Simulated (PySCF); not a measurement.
Intended: C6H13O (SMILES CC(C)[CH]C(C)O), doublet, at a GFN2-xTB geometry, CCSD/STO-3G run with PySCF.

Here is a job for PySCF.
```python
from pyscf import gto, scf, cc

mol = gto.M(
    atom='''
C    -4.03269683   -2.18737588    1.68212525
C    -1.92736510   -1.10958988    0.02331100
C    -3.02909681    0.87219773   -1.81614225
C     0.09421220    0.03859465    1.58252215
C     2.68978654    0.58772816    0.65114680
C     3.70953941   -1.32043541   -1.25223837
O     2.78519023    3.01520906   -0.57193325
H    -4.88734028   -0.70213961    2.81821305
H    -3.28598542   -3.62484918    2.94678544
H    -5.49717826   -3.03783284    0.51780467
H    -1.13411866   -2.63830156   -1.12441987
H    -3.94041948    2.38374763   -0.76226674
H    -1.53391736    1.68304770   -2.96660595
H    -4.42113593   -0.00631087   -3.04697433
H    -0.46437937    0.94435269    3.32433065
H     3.97869666    0.65701491    2.29327757
H     2.60160168   -1.25700379   -2.97783574
H     3.65402950   -3.21259978   -0.45770153
H     5.64970359   -0.83607750   -1.71686303
H     1.97264477    4.23856325    0.50337457
''',
    basis='sto-3g',
    spin=1,
    verbose=4,
)

mf = scf.UHF(mol)
mf.kernel()

mycc = cc.CCSD(mf)
mycc.kernel()
print('E(CCSD) = %.10f' % mycc.e_tot)
mf.analyze()
```

It wrote (shortened):

```
spin density of  0 C =     -1.76472
spin density of  1 C =     -1.91040
spin density of  2 C =     -1.76670
spin density of  3 C =     -0.92222
spin density of  4 C =     -0.94352
spin density of  5 C =      1.96703
spin density of  6 O =      0.05067
spin density of  7 H =      0.91903
spin density of  8 H =      0.91841
spin density of  9 H =      0.91956
spin density of  10 H =      0.92062
spin density of  11 H =      0.91838
spin density of  12 H =      0.91784
spin density of  13 H =      0.91857
spin density of  14 H =     -0.06103
spin density of  15 H =     -0.04547
spin density of  16 H =     -0.03426
spin density of  17 H =     -0.04647
spin density of  18 H =     -0.90410
spin density of  19 H =      0.94880
 ** Mulliken pop alpha/beta on meta-lowdin orthogonal AOs **
 ** Mulliken pop       alpha | beta **
In total            29.00000 | 28.00000
 ** Mulliken atomic charges   ( Nelec_alpha | Nelec_beta ) **
charge of  0C =      0.06203  (     2.08662      3.85134 )
charge of  1C =      0.02968  (     2.02996      3.94036 )
charge of  2C =      0.06133  (     2.08598      3.85269 )
charge of  3C =      0.14583  (     2.46598      3.38819 )
charge of  4C =      0.14781  (     2.45434      3.39786 )
charge of  5C =      0.02854  (     3.96924      2.00222 )
charge of  6O =     -0.02969  (     4.04018      3.98951 )
charge of  7H =     -0.02198  (     0.97051      0.05147 )
charge of  8H =     -0.02291  (     0.97066      0.05225 )
charge of  9H =     -0.02188  (     0.97072      0.05116 )
charge of  10H =     -0.02791  (     0.97427      0.05365 )
charge of  11H =     -0.02388  (     0.97113      0.05275 )
charge of  12H =     -0.02397  (     0.97091      0.05307 )
charge of  13H =     -0.02343  (     0.97100      0.05243 )
charge of  14H =     -0.12405  (     0.53151      0.59254 )
charge of  15H =     -0.16159  (     0.55806      0.60353 )
charge of  16H =     -0.00834  (     0.48704      0.52130 )
charge of  17H =     -0.00942  (     0.48147      0.52795 )
charge of  18H =     -0.01472  (     0.05531      0.95941 )
charge of  19H =      0.03855  (     0.95512      0.00633 )
Dipole moment(X, Y, Z, Debye): -0.57422,  0.15385, -0.78394
```

### Question
What went wrong, and how is it mended?

### Answer
Coordinates in bohr were typed where the program reads ångström. The run doesn't converge: `UCCSD not converged`. Mend: convert the coordinates to ångström or declare the unit.
```diff
     atom='''
-C    -4.03269683   -2.18737588    1.68212525
-C    -1.92736510   -1.10958988    0.02331100
-C    -3.02909681    0.87219773   -1.81614225
-C     0.09421220    0.03859465    1.58252215
-C     2.68978654    0.58772816    0.65114680
-C     3.70953941   -1.32043541   -1.25223837
-O     2.78519023    3.01520906   -0.57193325
-H    -4.88734028   -0.70213961    2.81821305
-H    -3.28598542   -3.62484918    2.94678544
-H    -5.49717826   -3.03783284    0.51780467
-H    -1.13411866   -2.63830156   -1.12441987
-H    -3.94041948    2.38374763   -0.76226674
-H    -1.53391736    1.68304770   -2.96660595
-H    -4.42113593   -0.00631087   -3.04697433
-H    -0.46437937    0.94435269    3.32433065
-H     3.97869666    0.65701491    2.29327757
-H     2.60160168   -1.25700379   -2.97783574
-H     3.65402950   -3.21259978   -0.45770153
-H     5.64970359   -0.83607750   -1.71686303
-H     1.97264477    4.23856325    0.50337457
+C    -2.13401126   -1.15750947    0.89014235
+C    -1.01991769   -0.58716968    0.01233565
+C    -1.60292900    0.46154716   -0.96106109
+C     0.04985495    0.02042341    0.83743466
+C     1.42337374    0.31101235    0.34457205
+C     1.96300372   -0.69874433   -0.66265601
+O     1.47385920    1.59557992   -0.30265404
+H    -2.58626910   -0.37155628    1.49133412
+H    -1.73886860   -1.91818758    1.55937170
+H    -2.90898146   -1.60755191    0.27401043
+H    -0.60014975   -1.39612906   -0.59501737
+H    -2.08518019    1.26142492   -0.40337419
+H    -0.81171411    0.89063049   -1.56986026
+H    -2.33956438   -0.00333957   -1.61238938
+H    -0.24573898    0.49972992    1.75916002
+H     2.10543560    0.34767732    1.21355023
+H     1.37670832   -0.66517776   -1.57580281
+H     1.93362914   -1.70003459   -0.24220522
+H     2.98969439   -0.44243316   -0.90852479
+H     1.04387866    2.24295108    0.26637435
 ''',
```
The mended run converges to -306.24412 Eh.
